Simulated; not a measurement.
Species: Sc. Configuration: [Ar] 3d3 (not the ground configuration).

All-electron calculation, non-relativistic Kohn-Sham, SCAN, spin-unpolarised, spherical densities, point nucleus; meta-GGA in the generalised Kohn-Sham scheme. Program: a radial shooting solver on a logarithmic mesh with Libxc functionals.

Energy parts (hartree):
| part | energy |
|---|---|
| total | -760.49821 |
| kinetic | 759.77343 |
| electron-nucleus | -1802.69715 |
| Hartree | 321.50851 |
| exchange-correlation | -39.08300 |

Orbitals (lengths in bohr, moments of r in powers of bohr; r(90%) holds 90 % of the orbital's charge):
orbital  occ.  eigenvalue (hartree)  r(90%)
1s          2             -161.1961   0.131
2s          2             -17.36137   0.536
2p          6             -14.27013   0.506
3s          2              -1.93619    1.64
3p          6              -1.14172    1.85
3d          3              -0.02964    6.26

The highest occupied level is 3d at -0.806 eV. The density falls to 0.001 e/bohr^3 at r = 4.50 bohr. Summed over all electrons, <r^2> = 58.42 bohr^2, which gives a Langevin (diamagnetic) susceptibility term of -46.3 x 10^-6 cm^3/mol. Virial ratio -V/T = 2.00095.

Cost: the calculation behind this took 0.13 s of wall time on one thread (processor not recorded).
